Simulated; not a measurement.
The geometry has Ih symmetry (within 0.05 Å) and had no frequency check at the DFT level, so a distortion to lower symmetry isn't ruled out.

Species: Si20F20 dodecahedron (charge 0, multiplicity 1).

All values below come from PBE-D3(BJ)/def2-SVP run with an electronic-structure code. No frequencies were computed at this level.

Input:
```yaml
crystal:
  periodic: [false, false, false]
  atoms:
    - { symbol: F, position_ang: [0.41187, 4.937093, 0.004475] }
    - { symbol: Si, position_ang: [0.275534, 3.316712, 0.003036] }
    - { symbol: Si, position_ang: [1.545429, 2.359562, 1.767331] }
    - { symbol: F, position_ang: [2.301281, 3.511775, 2.631257] }
    - { symbol: Si, position_ang: [3.113358, 0.853691, 0.810693] }
    - { symbol: F, position_ang: [4.634638, 1.270982, 1.205964] }
    - { symbol: Si, position_ang: [2.813374, 0.880838, -1.545715] }
    - { symbol: F, position_ang: [4.187362, 1.311174, -2.301868] }
    - { symbol: Si, position_ang: [1.058775, 2.402539, -2.045359] }
    - { symbol: F, position_ang: [1.575948, 3.576941, -3.044314] }
    - { symbol: Si, position_ang: [-0.72105, 1.175284, -3.028951] }
    - { symbol: F, position_ang: [-1.072517, 1.749854, -4.509202] }
    - { symbol: Si, position_ang: [-2.603745, 1.33068, -1.590124] }
    - { symbol: F, position_ang: [-3.877149, 1.979568, -2.365913] }
    - { symbol: Si, position_ang: [-1.988201, 2.654789, 0.282378] }
    - { symbol: F, position_ang: [-2.957917, 3.953125, 0.420654] }
    - { symbol: Si, position_ang: [-2.118166, 1.288254, 2.221477] }
    - { symbol: F, position_ang: [-3.153811, 1.917773, 3.305915] }
    - { symbol: Si, position_ang: [0.065546, 1.105443, 3.138873] }
    - { symbol: F, position_ang: [0.095319, 1.64609, 4.672455] }
    - { symbol: Si, position_ang: [0.721117, -1.174957, 3.029053] }
    - { symbol: F, position_ang: [1.072067, -1.749231, 4.509657] }
    - { symbol: Si, position_ang: [2.603542, -1.330856, 1.590415] }
    - { symbol: F, position_ang: [3.87519, -1.981062, 2.368116] }
    - { symbol: Si, position_ang: [1.988786, -2.65421, -0.282431] }
    - { symbol: F, position_ang: [2.959619, -3.951, -0.421486] }
    - { symbol: Si, position_ang: [2.117776, -1.288256, -2.221773] }
    - { symbol: F, position_ang: [3.153194, -1.91726, -3.306751] }
    - { symbol: Si, position_ang: [-0.065783, -1.105194, -3.138885] }
    - { symbol: F, position_ang: [-0.097846, -1.644593, -4.672815] }
    - { symbol: Si, position_ang: [-1.545404, -2.359232, -1.767083] }
    - { symbol: F, position_ang: [-2.298968, -3.512605, -2.631254] }
    - { symbol: Si, position_ang: [-3.113515, -0.853699, -0.81094] }
    - { symbol: F, position_ang: [-4.634605, -1.272805, -1.205513] }
    - { symbol: Si, position_ang: [-2.813512, -0.880928, 1.545573] }
    - { symbol: F, position_ang: [-4.187412, -1.310951, 2.30216] }
    - { symbol: Si, position_ang: [-1.059241, -2.402874, 2.044989] }
    - { symbol: F, position_ang: [-1.576598, -3.577584, 3.043832] }
    - { symbol: Si, position_ang: [-0.274735, -3.317169, -0.003455] }
    - { symbol: F, position_ang: [-0.409651, -4.937802, -0.00437] }
basis:
  gaussian: { orbitals: def2-svp }
hamiltonian:
  xc: pbe
  dispersion: d3bj
relax:
  max_steps: 150
  f_tol: 0.02
scf:
  lower_state_search: "off"
```

Output:

```
Functional definition: PBE
these checks for a lower state are left out or cut short: stability, starts, cluster_reference, orbital_swaps, neighbouring_geometries, increment
6880 factors; their error is unknown
mean field evaluation 1: about -211673.4729 eV, gradient 1.3e2 eV
mean field evaluation 2: about -211314.1783 eV, gradient 4.9e2 eV
mean field evaluation 4: about -211696.6607 eV, gradient 3.6e1 eV
mean field evaluation 8: about -211700.3331 eV, gradient 4.6e-1 eV
mean field evaluation 16: about -211699.5828 eV, gradient 1.2e-3 eV
mean field -211699.58281127 eV, -7779.8161731832 hartree, gradient 2.9e-6 eV, S^2 0.000000; 0 other end points of the search recorded, 0 dependent functions left out
reference -211699.58289273 eV, -7779.8161761766 hartree; 230, 230 occupied and 410, 410 virtual orbitals, 6880 factors
relax step   1: F+E_penalty+E_count = -211702.73989030 eV  Δ(F+E_penalty+E_count) = +0.000e0 eV  max|allowed force component| = 7.868e-1 eV/Å  Δτ_max = 0.0000 Å  (22 SCF iters, accepted)
these checks for a lower state are left out or cut short: stability, starts, cluster_reference, orbital_swaps, neighbouring_geometries, increment
6880 factors; their error is unknown
mean field evaluation 32: about -211699.8233 eV, gradient 2.3e-5 eV
mean field -211699.82326674 eV, -7779.8250097588 hartree, gradient 1.5e-6 eV, S^2 0.000000; 0 other end points of the search recorded, 0 dependent functions left out
reference -211699.82334794 eV, -7779.8250127425 hartree; 230, 230 occupied and 410, 410 virtual orbitals, 6880 factors
relax step   2: F+E_penalty+E_count = -211702.93159169 eV  Δ(F+E_penalty+E_count) = -1.917e-1 eV  max|allowed force component| = 4.184e-1 eV/Å  Δτ_max = 0.0404 Å  (23 SCF iters, accepted)
these checks for a lower state are left out or cut short: stability, starts, cluster_reference, orbital_swaps, neighbouring_geometries, increment
6880 factors; their error is unknown
mean field -211699.88397721 eV, -7779.8272408272 hartree, gradient 1.5e-6 eV, S^2 0.000000; 0 other end points of the search recorded, 0 dependent functions left out
reference -211699.88405816 eV, -7779.8272438022 hartree; 230, 230 occupied and 410, 410 virtual orbitals, 6880 factors
relax step   3: F+E_penalty+E_count = -211702.98432518 eV  Δ(F+E_penalty+E_count) = -5.273e-2 eV  max|allowed force component| = 4.192e-3 eV/Å  Δτ_max = 0.0165 Å  (23 SCF iters, accepted)
Total energy: -211702.98440614 eV, -7779.9411794889 hartree
Atom 0 at     0.413931     4.991278     0.004590 Å, force     0.001233    -0.000795    -0.000121 eV/Å
Atom 1 at     0.277914     3.348102     0.002664 Å, force    -0.000646     0.002946    -0.000718 eV/Å
Atom 2 at     1.559641     2.381890     1.783786 Å, force     0.000210     0.001616     0.001441 eV/Å
Atom 3 at     2.324669     3.551590     2.658488 Å, force    -0.000601    -0.001071    -0.000570 eV/Å
Atom 4 at     3.142947     0.862038     0.818183 Å, force     0.001261    -0.000117     0.002253 eV/Å
Atom 5 at     4.684861     1.284753     1.221127 Å, force    -0.000914     0.000506    -0.002218 eV/Å
Atom 6 at     2.839528     0.888981    -1.560109 Å, force     0.003388     0.001079    -0.000883 eV/Å
Atom 7 at     4.233301     1.324627    -2.325717 Å, force    -0.001226    -0.000249    -0.000716 eV/Å
Atom 8 at     1.069135     2.425568    -2.064323 Å, force    -0.000164     0.001731    -0.002042 eV/Å
Atom 9 at     1.593553     3.615745    -3.077743 Å, force     0.000375    -0.000469     0.001121 eV/Å
Atom 10 at    -0.727060     1.186444    -3.058071 Å, force    -0.000325    -0.000023    -0.001222 eV/Å
Atom 11 at    -1.084798     1.768415    -4.558692 Å, force     0.000986     0.000036     0.000896 eV/Å
Atom 12 at    -2.628235     1.343442    -1.605686 Å, force     0.000752    -0.000156    -0.000997 eV/Å
Atom 13 at    -3.917129     2.002849    -2.394647 Å, force     0.000777    -0.000732     0.001175 eV/Å
Atom 14 at    -2.007251     2.679526     0.285886 Å, force    -0.002497     0.000312    -0.000193 eV/Å
Atom 15 at    -2.993082     3.993717     0.425848 Å, force     0.002260     0.000014     0.000622 eV/Å
Atom 16 at    -2.137569     1.299748     2.242499 Å, force    -0.000845     0.001370     0.003322 eV/Å
Atom 17 at    -3.186090     1.937151     3.343805 Å, force    -0.000480    -0.000874    -0.001351 eV/Å
Atom 18 at     0.066581     1.115922     3.168468 Å, force     0.002539    -0.000410     0.001844 eV/Å
Atom 19 at     0.100192     1.663080     4.723470 Å, force    -0.001728     0.000524    -0.001207 eV/Å
Atom 20 at     0.727116    -1.186351     3.058011 Å, force     0.001304    -0.000675     0.000273 eV/Å
Atom 21 at     1.085801    -1.769245     4.558047 Å, force    -0.001965     0.000636    -0.000429 eV/Å
Atom 22 at     2.628240    -1.343370     1.605573 Å, force    -0.000137     0.000130     0.000819 eV/Å
Atom 23 at     3.917303    -2.002537     2.394489 Å, force    -0.001460     0.000643    -0.001071 eV/Å
Atom 24 at     2.007163    -2.679566    -0.285849 Å, force     0.001462    -0.001038     0.001050 eV/Å
Atom 25 at     2.992522    -3.994154    -0.425344 Å, force    -0.001389     0.000511    -0.001481 eV/Å
Atom 26 at     2.137541    -1.299798    -2.242498 Å, force     0.001609    -0.001966    -0.001963 eV/Å
Atom 27 at     3.186781    -1.937619    -3.342882 Å, force    -0.000181     0.001407     0.000577 eV/Å
Atom 28 at    -0.066524    -1.115920    -3.168510 Å, force    -0.001359    -0.000471    -0.001829 eV/Å
Atom 29 at    -0.099685    -1.663382    -4.723418 Å, force     0.000751     0.000297     0.001070 eV/Å
Atom 30 at    -1.559594    -2.381858    -1.783821 Å, force    -0.002330    -0.001299    -0.001201 eV/Å
Atom 31 at    -2.325479    -3.551217    -2.658206 Å, force     0.001721     0.000030    -0.000121 eV/Å
Atom 32 at    -3.142893    -0.862007    -0.818330 Å, force    -0.000281     0.002505    -0.001479 eV/Å
Atom 33 at    -4.685289    -1.283460    -1.220728 Å, force     0.001418    -0.001936     0.002004 eV/Å
Atom 34 at    -2.839514    -0.888986     1.560030 Å, force    -0.004192    -0.001542    -0.000163 eV/Å
Atom 35 at    -4.233790    -1.324794     2.324623 Å, force     0.001402     0.000501     0.001588 eV/Å
Atom 36 at    -1.069154    -2.425502     2.064365 Å, force     0.000679    -0.002159     0.002534 eV/Å
Atom 37 at    -1.592890    -3.615842     3.077953 Å, force    -0.000837     0.000646    -0.001273 eV/Å
Atom 38 at    -0.277993    -3.348118    -0.002589 Å, force    -0.000074    -0.002620     0.000462 eV/Å
Atom 39 at    -0.414798    -4.991238    -0.004644 Å, force    -0.000496     0.001161     0.000197 eV/Å
Dipole moment:     0.000018     0.000118    -0.000188 e Å
Checks for a lower state left out: stability, starts, cluster_reference, orbital_swaps, neighbouring_geometries, increment
```

Cost: about 11 core-minutes (a rough figure).
